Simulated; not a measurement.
K3+, 16 electrons, occupied as [Ne] 3s2 3p3 4p1 (not the ground configuration). Calculated with a radial shooting solver on a logarithmic mesh with Libxc functionals: scalar-relativistic Kohn-Sham, exchange-only PBE, spin-polarised, spherical densities, point nucleus; open shells are filled with parallel spins first.

X-ray form factor f0, the Fourier transform of the density (f0(0) = 16):

sin(theta)/lambda (1/angstrom),f0 (electrons)
0.05,15.632
0.1,14.722
0.15,13.639
0.2,12.597
0.25,11.635
0.3,10.739
0.4,9.183
0.5,8.016
0.6,7.175
0.8,5.922
1,4.814
1.25,3.603
1.5,2.707
2,1.747

Run time: the calculation behind this took 0.11 s of wall time on one thread (processor not recorded).
